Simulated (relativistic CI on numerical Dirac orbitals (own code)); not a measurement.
## Sensitivity of the levels of Rf XLVI to α and to the nuclear radius

Method of calculation: Dirac-Coulomb-Breit CI, orbitals from a KLI potential per configuration, derivatives by finite differences, unscaled Slater integrals, QED left out (own radial code, finite nucleus).

Configurations in the expansion (outside the closed core [Ar] 3d10 4s2): 4p⁶4d¹⁰4f¹³, 4p⁶4d⁹4f¹⁴, 4p⁶4d¹⁰4f¹²5s, 4p⁶4d¹⁰4f¹¹5s², 4p⁶4d¹⁰4f¹²5p, 4p⁵4d¹⁰4f¹⁴, 4p⁶4d¹⁰4f¹²5d, 4p⁶4d⁹4f¹³5s. Levels of other configurations are missing.

With x = (α/α₀)² − 1 an excitation energy changes as ω = ω₀ + qx; K = 2q/ω₀ is the relative enhancement. Terms are leading LS components, so labels can repeat. The field-shift factor is F = δν/δ⟨r²⟩ for the transition from the lowest level.

Lowest level 4p⁶4d¹⁰4f¹³ ²F°7/2.

```
               Level  ω₀ (cm⁻¹)    q (cm⁻¹)      K  F (GHz/fm²)
  4p⁶4d¹⁰4f¹³ ²F°5/2     198433      182600   1.84         43.6
4p⁶4d¹⁰4f¹²5s ⁴H13/2    2646637  -3.211e+06  -2.43        15200
4p⁶4d¹⁰4f¹²5s ²H11/2    2662993  -3.202e+06   -2.4        15100
 4p⁶4d¹⁰4f¹²5s ⁴F9/2    2666036  -3.211e+06  -2.41        15200
 4p⁶4d¹⁰4f¹²5s ²F7/2    2676534  -3.205e+06  -2.39        15200
 4p⁶4d¹⁰4f¹²5s ²D5/2    2728968  -3.205e+06  -2.35        15200
 4p⁶4d¹⁰4f¹²5s ²D3/2    2732056  -3.201e+06  -2.34        15200
 4p⁶4d¹⁰4f¹²5s ⁴P1/2    2827289  -3.195e+06  -2.26        15200
4p⁶4d¹⁰4f¹²5s ⁴H11/2    2845165  -3.026e+06  -2.13        15200
 4p⁶4d¹⁰4f¹²5s ⁴H9/2    2845960  -3.025e+06  -2.13        15200
 4p⁶4d¹⁰4f¹²5s ⁴F7/2    2862689  -3.026e+06  -2.11        15200
 4p⁶4d¹⁰4f¹²5s ²G9/2    2866992  -3.023e+06  -2.11        15200
 4p⁶4d¹⁰4f¹²5s ⁴F5/2    2873491  -3.022e+06   -2.1        15200
 4p⁶4d¹⁰4f¹²5s ²F7/2    2875674  -3.019e+06   -2.1        15200
 4p⁶4d¹⁰4f¹²5s ⁴P5/2    2923078  -3.022e+06  -2.07        15200
 4p⁶4d¹⁰4f¹²5s ⁴F3/2    2926891   -3.02e+06  -2.06        15200
4p⁶4d¹⁰4f¹²5s ²I13/2    2934418  -3.032e+06  -2.07        15200
4p⁶4d¹⁰4f¹²5s ²I11/2    2936404  -3.029e+06  -2.06        15200
 4p⁶4d¹⁰4f¹²5s ⁴P3/2    2958030  -3.021e+06  -2.04        15200
 4p⁶4d¹⁰4f¹²5s ²P1/2    2969197  -3.016e+06  -2.03        15200
 4p⁶4d¹⁰4f¹²5s ⁴H7/2    3050463  -2.843e+06  -1.86        15300
 4p⁶4d¹⁰4f¹²5s ²H9/2    3059694  -2.838e+06  -1.85        15200
 4p⁶4d¹⁰4f¹²5s ²D3/2    3107009  -2.846e+06  -1.83        15300
```

At this charge energies of transitions that change n are usually good to better than 1 %, and those within a shell (Δn = 0) to a few per cent.
